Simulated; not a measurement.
All-electron atom: Ts I in [Rn] 5f14 6d10 7p5 7d2 (a chosen configuration; the ground configuration is not known). Method: scalar-relativistic Kohn-Sham, LDA (Slater exchange, VWN5 correlation), spin-polarised, spherical densities, point nucleus; open shells are filled with parallel spins first (spin-orbit coupling, left out, can overturn this in heavy ions); computed with a radial shooting solver on a logarithmic mesh with Libxc functionals. Some entries of the table are withheld. Estimate them.

orbital  occ.  eigenvalue (eV)  <r^2> (bohr^2)
1s up       1        -220099.7       0.0001162
1s down     1        -220099.7       0.0001162
2s up       1        -45940.16        0.001684
2s down     1        -45940.15        0.001684
2p up       3        -32811.34        0.001902
2p down     3        -32811.32        0.001902
3s up       1        -12450.41         0.01115
3s down     1        -12450.40         0.01115
3p up       3        -8982.028         0.01424
3p down     3        -8982.015         0.01424
3d up       5        -7169.171         0.01229
3d down     5        -7169.158         0.01229
4s up       1        -3656.342         0.04985
4s down     1        -3656.325         0.04985
4p up       3        -2541.242         0.06640
4p down     3        -2541.225         0.06640
4d up       5        -1853.589         0.07183
4d down     5        -1853.571         0.07183
4f up       7        -1239.217         0.06415
4f down     7        -1239.200         0.06415
5s up       1        -1011.716          0.1889
5s down     1        -1011.687          0.1889
5p up       3        -636.3580          0.2643
5p down     3        -636.3276          0.2643
5d up       5        -381.1019          0.3350
5d down     5        -381.0663          0.3350
6s up       1        -221.6645          0.7372
6s down     1        -221.5898          0.7371
5f up       7        -151.0772          0.4510
5f down     7        -151.0308          0.4509
6p up       3              (1)           1.165
6p down     3              (2)           1.164
6d up       5         -41.5282           1.998
6d down     5         -41.3276           1.985
7p up       3         -12.7503             (3)
7p down     2         -11.9180             (4)
7d up       2          -1.4492             (5)
7d down     0          -0.7006             (6)

Answer. 
(1) 6p up eigenvalue (eV): -114.0551
(2) 6p down eigenvalue (eV): -113.9592
(3) 7p up <r^2> (bohr^2): 7.284
(4) 7p down <r^2> (bohr^2): 7.195
(5) 7d up <r^2> (bohr^2): 30.65
(6) 7d down <r^2> (bohr^2): 42.30

Run time: the calculation behind this needed 0.53 s of wall time on one thread (processor not recorded).
